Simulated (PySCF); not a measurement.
Constitutional and geometric isomers with formula CH4B2O. All species are isolated molecules in the gas phase. One relaxed conformer stands for each flexible species; it need not be the lowest. Strings in code marks are SMILES.

The numbers are results of PySCF with B3LYP-D3(BJ)/def2-TZVP, not measurements. All candidates: neutral, multiplicity 1. B3LYP has the VWN-RPA correlation part, as in Gaussian. Excitations are Tamm–Dancoff values on a coarser integration grid. The basis has no diffuse functions, so Rydberg states are missing or too high.

* **S1 excitation (TDA)**: 5.84 eV
* **HOMO**: -9.42 eV
* **HOMO–LUMO gap**: 7.13 eV

**Question.** Say which member has these values.
(A) `BCB=O`
(B) `B=BCO`
(C) `CBB=O`
(D) `[H]/B=C/OB`

**Answer.** A, `BCB=O`. The others give `[H]/B=C/OB`: 2.32 eV, -6.28 eV, 3.90 eV; `B=BCO`: 0.08 eV, -5.61 eV, 1.60 eV; `CBB=O`: 5.06 eV, -9.43 eV, 6.44 eV
